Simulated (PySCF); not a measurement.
## Induced dipoles and field energies

Species: C5H7BO2.
Cartesian coordinates in Å at the PBE0-D3(BJ)/def2-SVP level; atoms count from 1:
```
atom  x, y, z in Å
O1     2.6248    0.9929   -0.0581
B2     1.7698   -0.0735    0.0146
O3     2.3131   -1.3194    0.1028
C4     0.2200    0.0576    0.0010
C5    -0.5298    1.1947   -0.0077
C6    -1.9502    0.8719   -0.0154
C7    -2.0871   -0.4740   -0.0088
C8    -0.7353   -1.1010    0.0059
H9     2.1679    1.8345   -0.1352
H10    3.2758   -1.2802    0.1023
H11   -0.1468    2.2200   -0.0052
H12   -2.7586    1.6051   -0.0245
H13   -3.0258   -1.0302   -0.0134
H14   -0.5823   -1.7433    0.8935
H15   -0.5708   -1.7713   -0.8582
```

Level: B3LYP/def2-SVPD (PySCF); nuclei fixed, core orbitals frozen in the response. Permanent dipole (-0.604, 0.850, -0.106) D (1 au = 2.5417 D). Static polarisability (au):

```
x   101.35  -2.84   0.31
y    -2.84  85.79  -0.74
z     0.31  -0.74  52.56
```

Only the terms in μ and α are kept: μ(F) = μ + αF and ΔE = −μ·F − ½ F·αF.

Problem. A field of 0.003 au (0.154 V/Å) is applied along each axis in both senses. Find the induced dipole, the size of the total dipole and the two energy terms.

Solution. 
```json
{"field along": "+x", "induced x (D)": "0.773", "induced y (D)": "-0.022", "induced z (D)": "0.002", "total size (D)": "0.852", "−μ·F (kJ/mol)": "+1.872", "−½F·αF (kJ/mol)": "-1.197"}
{"field along": "−x", "induced x (D)": "-0.773", "induced y (D)": "0.022", "induced z (D)": "-0.002", "total size (D)": "1.633", "−μ·F (kJ/mol)": "-1.872", "−½F·αF (kJ/mol)": "-1.197"}
{"field along": "+y", "induced x (D)": "-0.022", "induced y (D)": "0.654", "induced z (D)": "-0.006", "total size (D)": "1.633", "−μ·F (kJ/mol)": "-2.634", "−½F·αF (kJ/mol)": "-1.014"}
{"field along": "−y", "induced x (D)": "0.022", "induced y (D)": "-0.654", "induced z (D)": "0.006", "total size (D)": "0.623", "−μ·F (kJ/mol)": "+2.634", "−½F·αF (kJ/mol)": "-1.014"}
{"field along": "+z", "induced x (D)": "0.002", "induced y (D)": "-0.006", "induced z (D)": "0.401", "total size (D)": "1.078", "−μ·F (kJ/mol)": "+0.328", "−½F·αF (kJ/mol)": "-0.621"}
{"field along": "−z", "induced x (D)": "-0.002", "induced y (D)": "0.006", "induced z (D)": "-0.401", "total size (D)": "1.165", "−μ·F (kJ/mol)": "-0.328", "−½F·αF (kJ/mol)": "-0.621"}
```

Problem. For the field (-0.0030, 0.0009, 0.0021) au, what is the induced dipole, and what angle does it make with the field?

Solution. αF = (-0.778, 0.214, 0.276) D, at 15.0° to the field. The polarisability along this direction, F·αF/F², is 85.94 au, against a mean of 79.90 au.

Problem. Which field along μ doubles the dipole in that direction (linear response)?

Solution. The polarisability along the dipole is 93.43 au, so F = 0.4124 au / 93.43 au = 0.0044 au = 0.23 V/Å; higher-order terms are ignored.

Problem. What field makes μF equal to kT at 200 K?

Solution. kT = 0.6334 × 10⁻³ Eh, so F = 0.00154 au = 7.9 MV/cm.

Problem. A unit point charge sits 9 Å away. Estimate the induction energy −αe²/2R⁴ with the mean polarisability, treating the molecule as a point.

Solution. R = 17.01 bohr, so the energy is −79.9/(2 × 17.01⁴) Eh = -1.25 kJ/mol. The charge–dipole term at its most favourable orientation, −μe/R², is -3.74 kJ/mol.

The structure is a single PBE0-D3(BJ)/def2-SVP conformer in the gas phase; no vibrational or solvent corrections.

These values come from a run that also computed excited states and ΔSCF ions. Hardware: an Arm Neoverse N1 with one thread, on a shared host. Cost: 4.3 min wall, 0.87 GiB resident at most.
